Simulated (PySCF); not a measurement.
All values below come from PBE-D3(BJ)/def2-TZVP // TPSS-D3(BJ)/def2-SVP (PySCF). All species are isolated molecules in the gas phase. 

Reference species: [Pt(CO)4] (neutral, multiplicity 1).

| Property | Result |
|---|---|
| HOMO | -6.70 eV |
| HOMO–LUMO gap | 4.43 eV |

Changed species: [Pt(CO)3(C2H4)] (L = C2H4; the reference has L = CO).

**Question.** Give the shifts of the HOMO and HOMO–LUMO gap.

**Answer.** the HOMO rises by 0.61 eV, to -6.09 eV; the HOMO–LUMO gap falls by 0.78 eV, to 3.65 eV.
